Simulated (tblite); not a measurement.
Species: C7H13Ga.
Geometry (GFN2-xTB, Å), atoms numbered from 1 in this order:
```xyz
21
C7H13Ga angstrom
C      2.8954    1.6559   -0.7528
C      2.3024    0.5820   -0.2306
C      3.0988   -0.5715    0.3030
C      0.8473    0.5103   -0.1657
C      0.1118   -0.4910    0.3392
Ga    -1.9089   -0.3931    0.3415
C     -2.8703    1.2507   -0.4005
C     -2.9546   -1.9825    1.0951
H      2.3276    2.4870   -1.1368
H      3.9672    1.7425   -0.8136
H      2.8776   -0.7283    1.3580
H      4.1641   -0.3843    0.1952
H      2.8484   -1.4848   -0.2355
H      0.3378    1.3786   -0.5809
H      0.6258   -1.3591    0.7511
H     -3.7299    1.4973    0.2302
H     -2.2274    2.1327   -0.4533
H     -3.2535    1.0583   -1.4072
H     -3.9880   -1.7076    1.3253
H     -2.9861   -2.8115    0.3814
H     -2.4942   -2.3647    2.0113
```

Calculated harmonic vibrations of the isolated species, GFN2-xTB (tblite), most abundant isotopes, no scaling. This tight-binding method is rough: wavenumbers can miss measured ones by several per cent, in bad cases by 10 to 20. One conformer, not necessarily the lowest. The optimisation stopped once no atom felt more than 0.01 eV/Å.

Lowest wavenumbers of the output (negative numbers stand for imaginary wavenumbers):
```
mode    cm-1
  1     -47.2
  2     -16.4
  3      29.9
  4      60.8
  5      67.0
  6     120.6
  7     132.8
  8     152.5
  9     160.0
 10     190.4
 11     206.1
 12     406.8
 13     435.5
 14     440.0
 15     471.1
```

**Question.** Is this structure a minimum?

**Answer.** Not by this Hessian. 1 mode is imaginary beyond 20i (47i cm⁻¹), and 1 more slightly so (16.4i). The curvature is small, so loose convergence or finite differences may be the whole cause.

**Question.** Which atoms move in the imaginary modes?

**Answer.** 47i: H18 (methyl hydrogen) 38 %, H17 (methyl hydrogen) 27 %, H16 (methyl hydrogen) 25 %; 16i: H20 (methyl hydrogen) 34 %, H19 (methyl hydrogen) 31 %, H21 (methyl hydrogen) 29 %. These are shares of the mass-weighted motion.

**Question.** What is the remedy?

**Answer.** Step along such a mode in both directions, optimise again with tighter thresholds and repeat the frequencies. The zero-point energy of this point (105.1 kcal/mol) counts the 55 real modes alone, and thermal corrections from it aren't those of a minimum.

Time and hardware: the GFN2-xTB harmonic vibrations run behind this (21 atoms in its input) took 2.8 s of wall time on one thread of Intel Xeon at 2.5 GHz, with a peak memory of 0.18 GiB. The host was shared with other jobs, which can slow a run.
